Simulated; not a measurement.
Consider the formal exchange of groups at the Si–C bond: `C=C[Si](C)(F)Cl` + `FC=C(F)F` → `C[Si](F)(F)Cl` + `C=C/C(F)=C\F`.

Program: an electronic-structure code. Geometries: PBE0-D4/def2-TZVP. ΔE: electronic, gas phase. CCSD(T)/CBS is the MP2 limit (def2-TZVPP, def2-QZVPP) plus CCSD(T) − MP2 in def2-TZVPP, frozen cores. DFT in def2-TZVPP. B3LYP here is the variant with VWN-RPA as its local correlation; programs differ in this. Each species was taken in one conformer, which may not be the lowest.

```
             level  ΔE (eV)  difference from CCSD(T)/CBS
            PBE-D4    -2.18                         0.17
         r2SCAN-D4    -2.33                         0.02
           PBE0-D4    -2.21                         0.14
          B3LYP-D4    -2.28                         0.07
           ωB97X-V    -2.21                         0.14
           ωB97M-V    -2.23                         0.12
            B2PLYP    -2.36                        -0.01
               PBE    -2.20                         0.15
            r2SCAN    -2.34                         0.01
              PBE0    -2.24                         0.11
             B3LYP    -2.32                         0.03
     HF/def2-TZVPP    -2.36                        -0.01
    MP2/def2-TZVPP    -2.39                        -0.04
SCS-MP2/def2-TZVPP    -2.36                        -0.01
   CCSD/def2-TZVPP    -2.32                         0.03
CCSD(T)/def2-TZVPP    -2.31                         0.04
     HF/def2-QZVPP    -2.37                        -0.02
    MP2/def2-QZVPP    -2.42                        -0.07
SCS-MP2/def2-QZVPP    -2.39                        -0.04
      HF/CBS(def2)    -2.38                        -0.03
     MP2/CBS(def2)    -2.44                        -0.09
    CCSD/CBS(def2)    -2.36                        -0.01
       CCSD(T)/CBS    -2.35                            0
```

Largest T1 diagnostic among the species: 0.013.

From PBE to PBE0 (25 % exact exchange), in def2-TZVPP and without D4, ΔE moves by −0.04 eV. The D4 term adds +0.04 eV with B3LYP and +0.02 eV with PBE0; it sums over pairs of atoms, weighted by their polarisabilities, and B3LYP, whose exchange is more repulsive, gets the larger term.

CCSD(T)/CBS has its own doubt, a few kJ/mol and more with outer-core shells, so smaller differences from it don't rank the levels.

Wall times of runs on species here (6 to 12 atoms): PBE-D4/def2-TZVPP single point (4 runs), 1.2 to 3.6 s each on 2 to 4 threads, plus one NVIDIA H100 GPU for one of the runs; B3LYP-D4/def2-TZVPP single point (4 runs), 1.8 to 4.8 s each on 2 to 4 threads, plus one NVIDIA H100 GPU for one of the runs; MP2/def2-QZVPP single point (4 runs), 4.8 to 14 s each on 2 to 4 threads, plus one NVIDIA H100 GPU for one of the runs; PBE0-D4/def2-TZVP vibrational analysis (3 runs), 42 to 76 s each on 2 to 4 threads. They ran on various AMD EPYC and Intel Xeon processors (where recorded). Some hosts and some GPUs were shared, and the program was a development build.
